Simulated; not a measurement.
C₂H₆AlI, SMILES `C[CH2][AlH][I]`. The species carries charge 0 and has multiplicity 1. Correlated methods include outer-core shells of I, which these sets cover unevenly. I: def2 effective core potential.

Cartesian coordinates in Å:
```
C -0.931 0.699 -0.635
C 0.202 0.590 0.381
Al 1.058 -1.148 0.596
I 0.241 -3.077 -0.739
H -1.750 0.015 -0.401
H -1.348 1.710 -0.671
H -0.593 0.448 -1.643
H 1.003 1.305 0.148
H -0.145 0.888 1.381
H 2.261 -1.428 1.583
```

Give the diagnostics of a CCSD(T)/def2-TZVPP run (frozen core). (Estimate.)

The calculation gave: T1 = 0.0084, largest single amplitude 0.017, largest double 0.024, (T) share of the correlation energy 2.9 %, 9 CCSD cycles. The RHF solution is stable towards an unrestricted one. T1 lies under the customary mark of 0.02 for closed shells.
